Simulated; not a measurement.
Saddle point of C$_{2}$HCl$_{2}$F$_{3}$, singlet (C₂HCl₂F₃ (FC(F)C(F)(Cl)Cl) → C₂ClF₃ (FC(F)=C(F)Cl) + HCl; bonds formed: Cl1–H8; bonds broken: Cl1–C2, C5–H8), PBE0-D4/def2-TZVP structure:

Cl1  (-0.845, -1.887, 1.246)
C2  (-0.033, -0.121, -0.843)
Cl3  (1.120, -1.045, -1.562)
F4  (-1.186, -0.069, -1.382)
C5  (0.201, 0.645, 0.380)
F6  (-0.582, 1.724, 0.467)
F7  (1.483, 0.975, 0.562)
H8  (-0.158, -0.223, 1.133)
(Å)

Energies are electronic, without zero-point energy. Barriers and step energies count from the start structure reached by relaxing down the imaginary mode; all methods use the PBE0-D4 structures, on which another method's saddle can fall below an end. Computed with an electronic-structure code (basis: def2-TZVPP, with def2-QZVPP for the basis limit); correlated methods freeze the cores. B3LYP uses VWN-RPA correlation. Extrapolation: Hartree–Fock as exp(−7.88 √X), correlation as X^−2.97.

```
      method  barrier (kJ/mol)  step energy (kJ/mol)
       SPW92                 ?                 122.6
      PBE-D4             250.1                 100.8
     BLYP-D4             239.9                  88.6
   r2SCAN-D4             269.4                 114.0
      B97M-V             275.9                 107.2
     PBE0-D4                 ?                 113.6
    B3LYP-D4             274.4                  99.7
  r2SCAN0-D4                 ?                 121.6
    BHLYP-D4             316.1                 115.8
CAM-B3LYP-D4             302.5                 109.6
     wB97X-V             320.5                 124.0
     wB97M-V             311.8                 117.5
      B2PLYP             294.9                 106.3
    PBE-QIDH             324.5                 125.6
  RPA on PBE             297.6                 113.0
          HF             340.0                 110.6
         MP2             337.2                 122.2
        CCSD             335.0                 113.5
     CCSD(T)             322.2                 113.5
```

Fill in the withheld barriers. (Judge from chemistry; the value comes from the calculation.)

The calculation gives: SPW92 258.4; r2SCAN0-D4 300.8; PBE0-D4 291.0 kJ/mol. Each is the energy of the saddle less that of the start structure, by the same method.

For comparison, the barrier by CCSD(T) at an estimated basis limit (MP2 extrapolated from triple and quadruple zeta, plus CCSD(T) − MP2 in triple zeta) is 320.1 kJ/mol.

The T1 diagnostic stays at or below 0.027. The T1 diagnostic is large here, which may signal multireference character or strong orbital relaxation, so CCSD(T) is less sure.

For scale, one of the runs: CCSD(T)/def2-TZVPP, 253 basis functions (an equivalent command: `dft run in.yaml --threads 8`). Hardware: 8 CPU threads, shared host. Wall time 53 s; peak host memory 6.5 GiB.
